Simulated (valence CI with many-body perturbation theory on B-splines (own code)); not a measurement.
## Forbidden lines of Bh56+

Level of theory: valence CI with perturbative core correlation (CI+MBPT): five valence electrons over a frozen Dirac-Fock core [Kr] 4d10, a basis of 7 s, 7 p, 7 d, 7 f, 4 g, 2 h functions for each j, with the one-electron correlation potential Σ1, the two-electron term Σ2, the three-electron term Σ3, Breit, model QED; selected CI, second order for the rest, scaled by the run's own slope (own B-spline code, finite nucleus).

The last digits are not significant, and no measured levels were compared; by estimate large intervals hold to a few tenths of a per cent, small ones and those within an open d or f shell to about a per cent. Among the levels kept, up to 470 cm⁻¹ of a level comes from second order outside the variational space, and about a tenth of that is noise between levels of different J, which matters for small intervals. Only levels of the ground parity were solved; by the run's estimate the other parity begins above the list, which can be wrong where configurations are misplaced. The start configuration was taken from a lighter ion of the sequence.

Lines 51 to 100 of 120 in falling wavelength, among levels below 81.620 eV, chosen from the decays that carry over 1 % of a level's rate. Wavelengths and rates use the calculated energies. Electric multipoles are in the length gauge, E1 and E2 with the static RPA response of the core. S is in atomic units (e²a₀⁴ for E2 and M2, e²a₀⁶ for E3), for M1 in squared Bohr magnetons. Weak lines are less certain than strong ones. Lines between different terms over intervals too small for the method are left out, as are lines whose strength nearly cancels.

Levels are named by their leading jj configuration (3d3/2^4 stands for four electrons in 3d with j = 3/2), which in mixed levels can hold well under half, so a name can repeat and another be missing. Letters in brackets count levels of one name in rising energy.

| λ vac (Å) | Upper | Lower | Type | A (s⁻¹) | S (a.u.) |
| --- | --- | --- | --- | --- | --- |
| 460.5 | (4f5/2^3 4f7/2^2) J=5/2 [b] | (4f5/2^4 4f7/2) J=7/2 [b] | M1 | 6.06e+04 | 1.32e+00 |
| 458.8 | (4f5/2^3 4f7/2^2) J=11/2 [a] | (4f5/2^4 4f7/2) J=11/2 [a] | M1 | 1.49e+05 | 6.41e+00 |
| 456.3 | (4f5/2^3 4f7/2^2) J=13/2 [a] | (4f5/2^4 4f7/2) J=13/2 | M1 | 2.26e+05 | 1.12e+01 |
| 452.4 | (4f5/2^3 4f7/2^2) J=11/2 [b] | (4f5/2^4 4f7/2) J=9/2 [b] | M1 | 1.25e+04 | 5.15e-01 |
| 444.2 | (4f5/2^3 4f7/2^2) J=7/2 [b] | (4f5/2^4 4f7/2) J=7/2 [b] | M1 | 4.98e+04 | 1.30e+00 |
| 443.7 | (4f5/2^3 4f7/2^2) J=13/2 [a] | (4f5/2^4 4f7/2) J=11/2 [a] | M1 | 1.25e+05 | 5.67e+00 |
| 441.8 | (4f5/2^3 4f7/2^2) J=5/2 [c] | (4f5/2^4 4f7/2) J=5/2 [b] | M1 | 2.97e+04 | 5.70e-01 |
| 437.2 | (4f5/2^3 4f7/2^2) J=9/2 [b] | (4f5/2^4 4f7/2) J=7/2 [b] | M1 | 7.76e+04 | 2.40e+00 |
| 435.1 | (4f5/2^4 4f7/2) J=7/2 [a] | (4f5/2^5) J=5/2 | M1 | 4.48e+05 | 1.09e+01 |
| 433.1 | (4f5/2^3 4f7/2^2) J=11/2 [a] | (4f5/2^4 4f7/2) J=9/2 [a] | M1 | 2.50e+05 | 9.02e+00 |
| 424.3 | (4f5/2^3 4f7/2^2) J=15/2 [a] | (4f5/2^4 4f7/2) J=15/2 | M1 | 3.51e+05 | 1.59e+01 |
| 419.8 | (4f5/2^3 4f7/2^2) J=9/2 [d] | (4f5/2^4 4f7/2) J=9/2 [b] | M1 | 9.74e+03 | 2.67e-01 |
| 419.3 | (4f5/2^3 4f7/2^2) J=11/2 [c] | (4f5/2^4 4f7/2) J=9/2 [b] | M1 | 9.10e+04 | 2.99e+00 |
| 415.6 | (4f5/2^3 4f7/2^2) J=9/2 [c] | (4f5/2^4 4f7/2) J=7/2 [b] | M1 | 1.38e+05 | 3.68e+00 |
| 411.3 | (4f5/2^4 4f7/2) J=5/2 [a] | (4f5/2^5) J=5/2 | M1 | 3.84e+05 | 5.95e+00 |
| 406.8 | (4f5/2^3 4f7/2^2) J=3/2 [a] | (4f5/2^4 4f7/2) J=1/2 | M1 | 3.31e+05 | 3.30e+00 |
| 403.2 | (4f5/2^4 4f7/2) J=7/2 [c] | (4f5/2^4 4f7/2) J=5/2 [a] | M1 | 3.49e+03 | 6.78e-02 |
| 401.4 | (4f5/2^3 4f7/2^2) J=13/2 [a] | (4f5/2^4 4f7/2) J=15/2 | M1 | 3.79e+03 | 1.27e-01 |
| 401.3 | (4f5/2^3 4f7/2^2) J=1/2 | (4f5/2^4 4f7/2) J=1/2 | M1 | 9.07e+04 | 4.34e-01 |
| 397.7 | (4f5/2^4 4f7/2) J=3/2 [a] | (4f5/2^5) J=5/2 | M1 | 2.34e+05 | 2.18e+00 |
| 396.7 | (4f5/2^3 4f7/2^2) J=5/2 [a] | (4f5/2^4 4f7/2) J=3/2 [a] | M1 | 2.48e+05 | 3.45e+00 |
| 395.8 | (4f5/2^3 4f7/2^2) J=17/2 [a] | (4f5/2^4 4f7/2) J=15/2 | M1 | 2.82e+05 | 1.17e+01 |
| 393.6 | (4f5/2^3 4f7/2^2) J=15/2 [b] | (4f5/2^4 4f7/2) J=13/2 | M1 | 1.87e+05 | 6.76e+00 |
| 384.1 | (4f5/2^3 4f7/2^2) J=5/2 [a] | (4f5/2^4 4f7/2) J=5/2 [a] | M1 | 3.43e+05 | 4.32e+00 |
| 382.7 | (4f5/2^4 4f7/2) J=7/2 [c] | (4f5/2^4 4f7/2) J=7/2 [a] | M1 | 1.93e+03 | 3.21e-02 |
| 381.8 | (4f5/2^3 4f7/2^2) J=9/2 [a] | (4f5/2^4 4f7/2) J=7/2 [a] | M1 | 7.54e+05 | 1.56e+01 |
| 380.6 | (4f5/2^3 4f7/2^2) J=7/2 [b] | (4f5/2^4 4f7/2) J=9/2 [a] | M1 | 2.35e+05 | 3.84e+00 |
| 380.0 | (4f5/2^3 4f7/2^2) J=9/2 [d] | (4f5/2^4 4f7/2) J=7/2 [b] | M1 | 3.84e+04 | 7.82e-01 |
| 378.0 | (4f5/2^3 4f7/2^2) J=11/2 [b] | (4f5/2^4 4f7/2) J=13/2 | M1 | 2.05e+04 | 4.93e-01 |
| 377.0 | (4f5/2^3 4f7/2^2) J=13/2 [b] | (4f5/2^4 4f7/2) J=13/2 | M1 | 4.45e+04 | 1.24e+00 |
| 377.0 | (4f5/2^3 4f7/2^2) J=3/2 [a] | (4f5/2^4 4f7/2) J=3/2 [a] | M1 | 1.94e+05 | 1.54e+00 |
| 376.8 | (4f5/2^3 4f7/2^2) J=9/2 [c] | (4f5/2^4 4f7/2) J=11/2 [a] | M1 | 5.57e+04 | 1.10e+00 |
| 375.4 | (4f5/2^3 4f7/2^2) J=9/2 [b] | (4f5/2^4 4f7/2) J=9/2 [a] | M1 | 1.20e+05 | 2.35e+00 |
| 372.2 | (4f5/2^3 4f7/2^2) J=1/2 | (4f5/2^4 4f7/2) J=3/2 [a] | M1 | 5.11e+05 | 1.95e+00 |
| 371.6 | (4f5/2^3 4f7/2^2) J=5/2 [c] | (4f5/2^4 4f7/2) J=7/2 [b] | M1 | 5.08e+04 | 5.79e-01 |
| 369.3 | (4f5/2^3 4f7/2^2) J=11/2 [b] | (4f5/2^4 4f7/2) J=11/2 [a] | M1 | 9.40e+04 | 2.11e+00 |
| 369.1 | (4f5/2^4 4f7/2) J=1/2 | (4f5/2^5) J=5/2 | E2 | 4.62e+01 | 5.65e-04 |
| 368.4 | (4f5/2^3 4f7/2^2) J=7/2 [a] | (4f5/2^4 4f7/2) J=5/2 [a] | M1 | 4.42e+05 | 6.55e+00 |
| 368.3 | (4f5/2^3 4f7/2^2) J=13/2 [b] | (4f5/2^4 4f7/2) J=11/2 [a] | M1 | 1.39e+04 | 3.61e-01 |
| 367.6 | (4f5/2^3 4f7/2^2) J=13/2 [c] | (4f5/2^4 4f7/2) J=13/2 | M1 | 3.21e+03 | 8.28e-02 |
| 365.5 | (4f5/2^3 4f7/2^2) J=3/2 [a] | (4f5/2^4 4f7/2) J=5/2 [a] | M1 | 4.90e+04 | 3.55e-01 |
| 365.4 | (4f5/2^3 4f7/2^2) J=5/2 [a] | (4f5/2^4 4f7/2) J=7/2 [a] | M1 | 2.85e+05 | 3.10e+00 |
| 359.4 | (4f5/2^3 4f7/2^2) J=9/2 [c] | (4f5/2^4 4f7/2) J=9/2 [a] | M1 | 1.15e+04 | 1.98e-01 |
| 359.3 | (4f5/2^3 4f7/2^2) J=13/2 [c] | (4f5/2^4 4f7/2) J=11/2 [a] | M1 | 1.07e+05 | 2.57e+00 |
| 352.5 | (4f5/2^3 4f7/2^2) J=11/2 [b] | (4f5/2^4 4f7/2) J=9/2 [a] | M1 | 1.74e+04 | 3.39e-01 |
| 351.2 | (4f5/2^3 4f7/2^2) J=7/2 [a] | (4f5/2^4 4f7/2) J=7/2 [a] | M1 | 1.61e+05 | 2.07e+00 |
| 349.5 | (4f5/2^3 4f7/2^2) J=19/2 | (4f5/2^4 4f7/2) J=15/2 | E2 | 1.15e+01 | 1.07e-03 |
| 347.3 | (4f5/2^3 4f7/2^2) J=9/2 [d] | (4f5/2^4 4f7/2) J=11/2 [a] | M1 | 1.51e+05 | 2.35e+00 |
| 347.0 | (4f5/2^3 4f7/2^2) J=11/2 [c] | (4f5/2^4 4f7/2) J=11/2 [a] | M1 | 2.89e+04 | 5.37e-01 |
| 344.3 | (4f5/2^3 4f7/2^2) J=5/2 [b] | (4f5/2^4 4f7/2) J=3/2 [a] | M1 | 1.27e+05 | 1.15e+00 |

Timing: the run behind this needed 6.6 min on one thread of Intel Xeon at 2.3 GHz. The host was shared with other jobs, which can slow a run.
